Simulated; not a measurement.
H2OSi, SMILES `O[SiH]` (charge 0, multiplicity 3).

Z-matrix (Å, degrees):
```
Si
O 1 1.6540
H 2 0.9598 1 116.47
H 1 1.4972 2 116.23 3 -97.73
```
Charge 0, spin multiplicity 3.

Task: Give the CASSCF energy (for this triplet a single configuration, so equal to ROHF) and the corrected energy for frozen-core SC-NEVPT2@CASSCF(2e,2o)/cc-pVTZ // PBE0-D3(BJ)/def2-TZVP.

Result: 
```yaml
CASSCF energy: -364.9554 Ha
corrected_energy: -365.2809 Ha
```
